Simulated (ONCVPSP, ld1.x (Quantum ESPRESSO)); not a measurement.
**Hardness and transferability of assorted potentials**

Generated with ld1.x 7.5 (TM, RRKJ, ultrasoft, PAW), atompaw 4.2 or ONCVPSP 4.0.1. The cutoff is in Ry: for ld1.x and atompaw files where the sum of valence levels is converged to 10 mRy in a Bessel basis, for ONCV files where the hardest occupied wave has 1 mHa per electron of residual kinetic energy. The error is the largest all-electron minus pseudo excitation energy over each file’s own test configurations (ionisations up to +4, promotions, holes and added fractions of an electron), all of which were solved. The labels leave out finer settings (local radius, basis sizes, second energies), which also bear on the numbers. Spin-polarised tests are not counted. The rows are a selection from randomly drawn settings: files with unsolved tests, undetermined cutoffs or missed reference levels are left out.

A true bound ghost makes a file unfit for plane-wave use even where its test errors are small: the radial tests pick states by their node count and pass the ghost by.

| element | potential | cutoff (Ry) | largest error (meV) | bound ghosts |
| --- | --- | --- | --- | --- |
| He | PAW, LDA (PZ), scalar-relativistic, rc 0.40/0.35 (sp), local p, core correction no, reference 1s2 | 180 | -0.6 | none |
| N | ONCV, LDA (Perdew-Zunger), scalar-relativistic, rc 0.95/1.80/1.85 (spd), local smoothed, core correction yes, reference 2s2 2p1, qcut 5.3/9/4.5, projectors 1/2/2 | 260 | +278 | d |
| K | ONCV, LDA (Perdew-Wang 92), scalar-relativistic, rc 2.10/2.80/2.50 (spd), local smoothed, core correction yes, reference 3s2 3p6 4s0.5 4p0.5, qcut 6.7/4.7/4.2, projectors 2/2/1 | 27 | +119 | none |
| Ti | ONCV, PBE, scalar-relativistic, rc 1.55/1.35/2.00 (spd), local smoothed, core correction yes, reference 3s2 3p6 3d2 4s2, qcut 6.6/8.6/8.6, projectors 2/3/2 | 51 | +73 | none |
| Mn | ONCV, PBE, scalar-relativistic, rc 1.70/1.05/1.20/1.60 (spdf), local smoothed, core correction yes, reference 3s2 3p6 3d5 4s0.5, qcut 7.7/11.2/15.1/6.4, projectors 2/1/2/2 | 148 | +14 | none |
| Ga | ONCV, PBE, scalar-relativistic, rc 0.95/1.30/0.70 (spd), local d, core correction no, reference 3s2 3p6 3d10 4s1 4p2, qcut 14.1/12.5/15.6, projectors 2/2/0 | 786 | -1.6 | none |
| In | TM, LDA (PZ), non-relativistic, rc 2.30/3.05/2.70 (spd), local s, core correction yes, reference 5s2 5p1 | 15 | -158 | d |

Task: Fill in the row for Sc: ONCV, LDA (Perdew-Wang 92), scalar-relativistic, rc 1.70/1.60/2.85 (spd), local smoothed, core correction yes, reference 3s2 3p6 3d1 4s1, qcut 8.6/9/5.4, projectors 2/2/1.

Result: cutoff 41 Ry, largest error +514 meV, bound ghosts: none.

Task: Fill in the row for U: ONCV, LDA (Perdew-Zunger), scalar-relativistic, rc 2.60/2.70/4.00/1.40 (spdf), local smoothed, core correction yes, reference 5f3 6s2 6p6 6d1.5 7s1.5, qcut 5.7/5.8/3.2/8.5, projectors 2/1/1/2.

Result: cutoff 92 Ry, largest error -110 meV, bound ghosts: s, p, d.

Time and hardware: 9 timed runs behind this needed 1.6 to 7.4 s of wall time each (median 4 s), on one thread (processor not recorded).
